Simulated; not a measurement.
Molecule: C$_{4}$H$_{4}$N (charge 0, doublet). It need not be the lowest isomer of its formula. 
Structure (B3LYP-D3(BJ)/def2-TZVP minimum search):
```xyz
9

C     -1.9008     0.2990     0.0116
C     -1.0596    -0.5546     0.5208
C      0.3959    -0.8212     0.5388
C      1.1372     0.1654    -0.2525
N      1.6729     0.9627    -0.8843
H     -2.9687     0.2302     0.1869
H     -1.5591     1.1237    -0.6169
H      0.6069    -1.8190     0.1430
H      0.7750    -0.8052     1.5647
```
Charge 0, spin multiplicity 2.

Total electronic energies in hartree. Valence correlation only, unless marked. Open shells are spin-unrestricted. No spin-orbit coupling. Non-relativistic unless marked X2C. CBS marks a two-point X^-3 extrapolation of the correlation energy; Hartree-Fock from the larger set. The bracket is a focal-point correction in the basis named.

The UHF reference is spin-contaminated (<S^2> 0.17 over the pure value in the largest basis). 

| level | program | energy (Eh) |
|---|---|---|
| HF/cc-pVTZ | unnamed code | -208.23252 |
| PBE0/STO-3G | unnamed code | (withheld) |
| BHLYP-D4/def2-TZVPD | unnamed code + dftd4 | (withheld) |
| r2SCANh-D4/def2-TZVPD | unnamed code + dftd4 | (withheld) |
| MP2/cc-pVDZ | unnamed code | -208.81422 |
| SCS-MP2/cc-pVTZ | unnamed code | -209.00005 |
| CCSD(T)/6-31G | unnamed code | -208.56015 |
| X2C-CCSD(T)/cc-pVTZ-DK | unnamed code | -209.17525 |
| RI-MP2/CBS(cc-pVTZ,cc-pVQZ)+[CCSD(T)-MP2]/cc-pVTZ | unnamed code | -209.1884 |

**Question.** What belongs in the gaps?

**Answer.** 
- PBE0/STO-3G, energy (Eh): -206.59110
- BHLYP-D4/def2-TZVPD, energy (Eh): -209.41976
- r2SCANh-D4/def2-TZVPD, energy (Eh): -209.40670
